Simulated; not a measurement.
A set of 12 reactions (ligand exchange), with CCSD(T)/CBS values in kJ/mol:

| reaction | ΔE |
| --- | --- |
| `BNC` + `C=CCN` → `BNCC=C` + CH₃NH₂ | -6.0 |
| `Cl[BH][GaH2]` + `O[SiH2][SiH3]` → `[SiH3][SiH2]OBCl` + `[GaH3]` | -152.8 |
| `[OH][Zr]([F])([F])[F]` + `CC(C)(C)N` → `CC(C)(C)[NH][Zr]([F])([F])[F]` + H₂O | 52.9 |
| `[SH][Al]([Br])[Br]` + HCl → `[SH][Al]([Cl])[Br]` + HBr | 1.7 |
| `N#C[Si](F)(F)F` + `N[SiH](O)O` → `O[SiH](O)N[Si](F)(F)F` + `C#N` | -66.0 |
| `CC[NH][AlH2]` + `OP[SiH3]` → `O[P]([AlH2])[SiH3]` + `CCN` | 56.0 |
| `COBCN` + H–F → `COBF` + CH₃NH₂ | -145.8 |
| `BN[SiH2]OC` + `O[SiH2]S` → `CO[SiH2]S[SiH2]O` + `BN` | -28.6 |
| `C#[C][GeH2][OH]` + `C[SeH]` → `C[Se][GeH2][OH]` + `C#C` | -51.9 |
| `O=CC[SiH3]` + `NC(N)O` → `NC(O)N[SiH3]` + `CC=O` | -51.8 |
| `B[AsH]N` + `CC(N)O` → `BNC(C)O` + `N[AsH2]` | -133.0 |
| `C[Si](N)(Cl)Cl` + HCl → `N[Si](Cl)(Cl)Cl` + CH₄ | -88.4 |

Calculated with an electronic-structure code (gas phase, PBE0-D4/def2-TZVP geometries, no zero-point term in ΔE). CCSD(T)/CBS adds triple-zeta CCSD(T) − MP2 to the extrapolated MP2 energy (def2 sets, frozen cores). This one scheme is used for every species. Functionals use def2-TZVPP. B3LYP here is the variant with VWN-RPA as its local correlation; programs differ in this. Elements past krypton have def2 core potentials. For As, Br, Ga, Ge, Se, Zr outer-core shells are correlated without core-valence functions, which leaves a few kJ/mol of doubt a bond. Scalar relativity is left out up to krypton. Each species was taken in one conformer, which may not be the lowest.

**Question.** Give the mean, mean absolute and largest difference (level minus CCSD(T)/CBS, kJ/mol) for: PBE-D4, B3LYP-D4, ωB97X-V, ωB97M-V, PBE, r2SCAN, PBE0, HF/def2-TZVPP, SCS-MP2/def2-TZVPP, CCSD/def2-TZVPP, CCSD(T)/def2-TZVPP, SCS-MP2/def2-QZVPP, HF/CBS(def2), CCSD/CBS(def2). (An estimate is asked.)

**Answer.** The calculation gave: 
```
             level  mean  mean absolute  largest
            PBE-D4  -1.1            4.6    -13.5
          B3LYP-D4  -3.0            4.4     -9.4
           ωB97X-V  -0.9            3.3     11.5
           ωB97M-V  -1.8            3.8     -9.9
               PBE   1.1            5.5     12.3
            r2SCAN  -1.8            3.9    -11.7
              PBE0   0.4            3.6     12.5
     HF/def2-TZVPP  -0.2           13.0     30.5
SCS-MP2/def2-TZVPP  -0.2            5.0    -10.0
   CCSD/def2-TZVPP   0.7            4.0      7.7
CCSD(T)/def2-TZVPP   0.1            2.6      6.3
SCS-MP2/def2-QZVPP  -0.2            4.3      8.0
      HF/CBS(def2)  -0.1           13.7     30.9
    CCSD/CBS(def2)   0.6            1.7      5.3
```

The largest T1 diagnostic in the set is 0.017, for `[OH][Zr]([F])([F])[F]` (customary mark 0.02).

CCSD(T)/CBS is a level of theory with its own doubt, and the functionals carry their triple-zeta basis error, so these figures describe this set and don't rank the functionals.

Wall times of runs on species here (2 to 19 atoms): PBE-D4/def2-TZVPP single point (46 runs), 0.2 to 13 s each on 2 to 5 threads, plus one NVIDIA H100 GPU for 3 of the runs; CCSD(T)/def2-QZVPP single point (10 runs), 0.75 to 29 s each on 2 threads, plus one NVIDIA H100 GPU for one of the runs; MP2/def2-QZVPP single point (35 runs), 4.6 to 47 s each on 2 to 5 threads, plus one NVIDIA H100 GPU for 3 of the runs; PBE0-D4/def2-TZVP vibrational analysis (39 runs), 0.8 s to 5.1 min each on 2 to 4 threads, plus one NVIDIA H100 GPU for one of the runs. They ran on various AMD EPYC, Arm Neoverse and Intel Xeon processors (where recorded). Some hosts and some GPUs were shared, so the times are rough. The program was a development build.
